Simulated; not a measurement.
Calculated with an electronic-structure code (gas phase, PBE0-D4/def2-TZVP geometries, no zero-point term in ΔE). CBS: MP2 limit from def2 TZ/QZ plus the TZ coupled-cluster correction, frozen cores. DFT in def2-TZVPP. B3LYP here is the variant with VWN-RPA as its local correlation; programs differ in this. Each species was taken in one conformer, which may not be the lowest.

`CBNCF` + `NCS` → `CBSCN` + `NCF`  (ligand exchange at a B–N bond)

`CBNCF`:

Cartesian coordinates in Å:
```
C 0.198 -1.955 -0.357
B 0.518 -0.432 -0.203
N -0.429 0.478 0.281
C -0.241 1.874 0.407
F -0.874 2.560 -0.620
H 0.346 -2.266 -1.398
H -0.815 -2.239 -0.062
H 0.903 -2.555 0.228
H 1.596 0.017 -0.483
H -1.357 0.161 0.518
H -0.668 2.257 1.338
H 0.824 2.101 0.350
```

`NCS`:

Cartesian coordinates in Å:
```
N -0.466 -1.038 0.029
C 0.497 0.032 -0.089
S -0.103 1.403 -1.108
H -0.068 -1.816 0.543
H -1.293 -0.729 0.524
H 1.375 -0.344 -0.618
H 0.847 0.460 0.859
H -0.788 2.032 -0.139
```

`CBSCN`:

Cartesian coordinates in Å:
```
C -0.274 -2.129 1.280
B -0.377 -0.835 0.416
S 0.903 -0.384 -0.719
C 0.293 1.222 -1.418
N 0.367 2.364 -0.568
H 0.633 -2.715 1.123
H -1.141 -2.772 1.088
H -0.337 -1.869 2.344
H -1.330 -0.107 0.500
H -0.737 1.055 -1.727
H 0.898 1.382 -2.311
H 1.314 2.542 -0.261
H -0.211 2.245 0.254
```

`NCF`:

```xyz
7

N    -0.447    0.451    0.629
C     0.079   -0.443   -0.315
F     1.208    0.048   -0.992
H     0.203    0.661    1.374
H    -0.777    1.310    0.212
H     0.398   -1.365    0.176
H    -0.664   -0.662   -1.084
```

Question: Is it downhill or uphill in electronic energy at CCSD(T)/CBS, and by how much? (Estimate.)

Answer: The calculation gave: Uphill: ΔE = +18.6 kJ/mol.

Question: What do these levels give: PBE, r2SCAN, B3LYP, HF/def2-QZVPP, MP2/def2-QZVPP, CCSD/CBS(def2)? (Best estimate.)

Answer: Computed: PBE 8.3, r2SCAN 8.9, B3LYP 20.0, HF/def2-QZVPP 32.9, MP2/def2-QZVPP 15.7, CCSD/CBS(def2) 22.7 kJ/mol.

Largest T1 diagnostic among the species: 0.013.

The D4 term adds −3.2 kJ/mol with B3LYP and −1.8 kJ/mol with PBE0; it sums over pairs of atoms, weighted by their polarisabilities, and B3LYP, whose exchange is more repulsive, gets the larger term. From PBE to PBE0 (25 % exact exchange), in def2-TZVPP and without D4, ΔE moves by +5.4 kJ/mol.

Wall-clock times of runs on species here (7 to 13 atoms): PBE0-D4/def2-TZVPP single point (4 runs), 1.1 to 2.5 s each on 2 to 4 threads; MP2/def2-QZVPP single point (4 runs), 6 to 21 s each on 2 to 4 threads; PBE0-D4/def2-TZVP relaxation (4 runs), 8 to 41 s each on 2 to 4 threads; PBE0-D4/def2-TZVP vibrational analysis (2 runs), 32 to 53 s each on 2 threads; CCSD(T)/def2-TZVPP single point (4 runs), 13 s to 2.8 min each on 2 to 4 threads. They ran on Arm Neoverse V1 or Arm Neoverse V2. The hosts were shared with other jobs. The program was a development build.
